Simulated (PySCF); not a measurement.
Spinor energies of Np⁷⁰⁺ (neptunium, charge +70)

Start: [Ar] 3d5; 3d3/2 filled at m_j = -3/2, -1/2, +1/2, +3/2; 3d5/2 filled at m_j = +5/2. Calculated with PySCF 2.14 in an even-tempered Gaussian basis (15 s from 25 bohr⁻², ratio 2.8; 13 p from 33 bohr⁻², ratio 2.8; 8 d from 33 bohr⁻², ratio 2.8; 3 f from 110 bohr⁻², ratio 3): generalised Hartree-Fock with the X2C-1e Hamiltonian and a Gaussian nucleus; one run each with spin-orbit coupling (SO) switched off, then screened by Boettger's factors.

| spinor shell | electrons | ε, spin-free (eV) | ε, screened SO (eV) | weight of nominal j (screened SO) | rms radius, screened SO (bohr) |
| --- | --- | --- | --- | --- | --- |
| 1s1/2 | 2 | -124801.8 | -124707.9 | 1.000 | 0.0150 |
| 2s1/2 | 2 | -27825.0 | -27790.0 | 1.000 | 0.0606 |
| 2p1/2 | 2 | -24001.2 | -27021.4 | 1.000 | 0.0507 |
| 2p3/2 | 4 | -24001.2 | -22917.5 | 1.000 | 0.0601 |
| 3s1/2 | 2 | -10516.5 | -10505.4 | 1.000 | 0.150 |
| 3p1/2 | 2 | -9412.1 | -10200.3 | 1.000 | 0.142 |
| 3d3/2 | 4 | -8612.0 | -8714.1 | 0.999 | 0.136 |
| 3d5/2 | 1 | -8612.0 | -8492.2 | 1.000 | 0.140 |

Problem. Where does 3p3/2 lie, and what is the 3p spin-orbit splitting (screened SO)?

Solution. At -9119.6 eV, 1080.7 eV above 3p1/2.

```json
{"quantity": "E (hartree)", "spin-free": "-23464.27463", "screened SO": "-23564.90230"}
{"quantity": "M_J", "spin-free": "5/2", "screened SO": "5/2"}
{"quantity": "⟨J²⟩", "spin-free": "8.750", "screened SO": "8.752"}
{"quantity": "⟨L²⟩", "spin-free": "0.000", "screened SO": "7.273"}
{"quantity": "⟨S²⟩", "spin-free": "8.750", "screened SO": "2.654"}
```

Each row is a mean over spinors that exchange with the open shell spreads.

Breit and QED terms are absent; they matter most for the inner s and p1/2 levels.

Densities and radii are taken from the X2C orbitals without a picture-change correction, which distorts them close to the nucleus.

Without spin-orbit coupling the j labels of p, d and f shells carry no meaning; the spin-free column gives the mean over the occupied spinors of each nl shell.

Of two timed runs behind this, the shorter needed 4.3 s of wall time and the longer 11 s, on one thread of Arm Neoverse V2. The hosts were shared, so the times are rough. Work shared with other runs, such as the integrals, isn't counted.
